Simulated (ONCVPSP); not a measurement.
# Logarithmic derivatives: Ru, ONCV

- Element: Ru
- Generator: ONCVPSP 4.0.1
- Type: optimised norm-conserving Vanderbilt (ONCV)
- Functional: PBE
- Relativity: scalar-relativistic
- Frozen core: [Ar] 3d10 4s2
- Valence charge: 14
- Reference configuration: 4p6 4d7 5s1
- Partial waves: 5s: rc 2.30 bohr, ncon 4, nbas 7, qcut 2.4 1/bohr, 2 projectors, debl 2.3 Ha; 4p: rc 1.40 bohr, ncon 4, nbas 8, qcut 8.1 1/bohr, 1 projector; 4d: rc 2.10 bohr, ncon 4, nbas 9, qcut 6.5 1/bohr, 1 projector
- Local potential: polynomial inside 1.30 bohr (lpopt 5, dvloc0 6 Ha)
- Core correction: Teter function, fcfact 4.25, rcfact 1.6

The phase is arctan(r·R′/R) of the radial function R(r), unwrapped; energies in Ha, scanned from -3 to 5 Ha. A pole is an energy at which the radial function vanishes at the test radius. The pseudo phase is shifted by a multiple of π to meet the all-electron one at the reference energy, and phase errors are pseudo minus all-electron; the curves can meet again beyond the range given. Levels narrower than the energy grid can be missing from the lists of poles.

For each channel, where are the poles, and over which energies does the pseudopotential scatter like the atom?

| channel | radius (bohr) | reference energy (Ha) | poles, all-electron | poles, pseudo | unbroken range about the reference energy with phases within 0.05 rad | phase error 1 Ha above the reference energy (rad) |
| --- | --- | --- | --- | --- | --- | --- |
| s | 2.34 | -0.16 | -2.78, 1.84 | 0.84, 1.84 | -2.5 to 0.8 | -0.476 |
| p | 1.42 | -1.71 | -0.10 | -0.14 | below 2.4 | -0.002 |
| d | 2.14 | -0.19 | 0.26, 4.91 | 0.27 | below 1.3 | +0.014 |

Note: no bound ghost flagged; GHOST(+) flagged for s at 22.8 eV.

Phases in the s channel:

```tsv
E (Ha)	all-electron	pseudo
-2.98	1.224	-1.805
-2.54	-1.778	-1.834
-2.10	-1.850	-1.875
-1.66	-1.921	-1.938
-1.22	-2.036	-2.049
-0.78	-2.285	-2.296
-0.34	-3.005	-3.007
0.10	-4.015	-4.018
0.54	-4.405	-4.417
0.98	-4.563	-7.682
1.42	-4.652	-7.791
1.86	-4.715	-7.856
2.30	-4.769	-7.911
2.74	-4.828	-7.969
3.18	-4.907	-8.048
3.62	-5.053	-8.206
4.06	-5.486	-8.823
4.50	-6.861	-10.418
4.94	-7.458	-10.784
```

Run time: the ONCVPSP run behind this took 3 s on one thread (processor not recorded).
